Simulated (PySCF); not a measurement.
H$_{4}$Al$_{2}$F$_{4}$N$_{2}$, singlet, geometry from GFN2-xTB (such geometries of metal compounds can be far from the true shape). Base run: TPSS/3-21G in PySCF.

Here is a job for PySCF.
```python
from pyscf import gto, scf, dft

mol = gto.Mole()
mol.atom = '''
    Al    1.33960302   -0.03754370   -0.02290209
    Al   -1.33960302    0.03754370    0.02290209
    N     0.03897850    1.40301869   -0.02003304
    H     0.04165688    2.00172129   -0.84482882
    H     0.07019173    2.02423356    0.78734413
    F     2.12685349   -0.03881342    1.41993496
    F     2.07594863   -0.07897428   -1.49178681
    N    -0.03897850   -1.40301869    0.02003304
    H    -0.07019173   -2.02423356   -0.78734413
    H    -0.04165688   -2.00172129    0.84482882
    F    -2.07594863    0.07897428    1.49178681
    F    -2.12685349    0.03881342   -1.41993496
'''
mol.basis = '3-21g'
mol.verbose = 5
mol.build()

mf = dft.RKS(mol)
mf.xc = 'tpss'
mf.kernel()
```

The job was repeated with other settings on one machine. Differences are taken from the largest grid of the series, which the next largest meets within 10 µEh (grids.level = 7: -991.262532 Eh). The cheapest run took roughly 4 core-seconds.

| setting | grid points | cost, times the cheapest (rough) | difference in total energy (µEh) |
|---|---|---|---|
| grids.level = 1 | 54032 | 1 | 421 |
| grids.atom_grid = (50, 194) | 78600 | 1 | 456 |
| grids.atom_grid = (75, 302) | 171504 | 3 | -137 |
| base | 162448 | 3 | 28 |
| grids.level = 4 | 291312 | 5 | 15 |
| grids.level = 5 | 440000 | 8 | 2 |
| grids.level = 7 | 898512 | 10 | reference |

Times come from a shared machine, hold the start-up and are rough.
